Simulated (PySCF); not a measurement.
SMILES C[O][Ti]([O]C)([O]C)[O]C (C4H12O4Ti), singlet (GFN2-xTB optimised geometry):

```
21

C      1.731    -2.024    -0.062
O      1.062    -0.805     0.000
Ti    -0.675    -0.805     0.000
O     -1.270     0.826     0.000
C     -0.697     1.795     0.824
O     -1.312    -1.647    -1.370
C     -2.437    -1.318    -2.123
O     -1.196    -1.575     1.477
C     -2.533    -1.913     1.679
H      2.817    -1.846    -0.071
H      1.484    -2.643     0.820
H      1.457    -2.574    -0.980
H     -1.166     2.770     0.622
H     -0.859     1.539     1.886
H      0.387     1.876     0.634
H     -3.245    -2.042    -1.931
H     -2.190    -1.357    -3.195
H     -2.794    -0.303    -1.875
H     -2.817    -2.770     1.044
H     -2.682    -2.198     2.733
H     -3.195    -1.057     1.450
```

Calculation: PySCF with PBE0/def2-SVP.

Q: What are the frontier orbital energies and the dipole moment?

A: HOMO-2 -8.05 eV, HOMO-1 -7.77 eV, HOMO -7.71 eV, LUMO -0.35 eV, LUMO+1 0.08 eV; dipole moment 1.12 D.

On the same geometry PySCF 2.14.0 with PBE/def2-SVP gives HOMO-2 -6.42 eV, HOMO-1 -6.14 eV, HOMO -6.09 eV, LUMO -1.34 eV, LUMO+1 -0.84 eV; dipole moment 1.04 D.

Meta-Löwdin charges at PBE0/def2-SVP: C1 -0.08, O2 -0.52, Ti3 1.27, O4 -0.54, C5 -0.08, O6 -0.53, C7 -0.07, O8 -0.55, C9 -0.08, H10 0.11, H11 0.10, H12 0.10, H13 0.10, H14 0.10, H15 0.10, H16 0.10, H17 0.10, H18 0.10, H19 0.09, H20 0.10, H21 0.09.
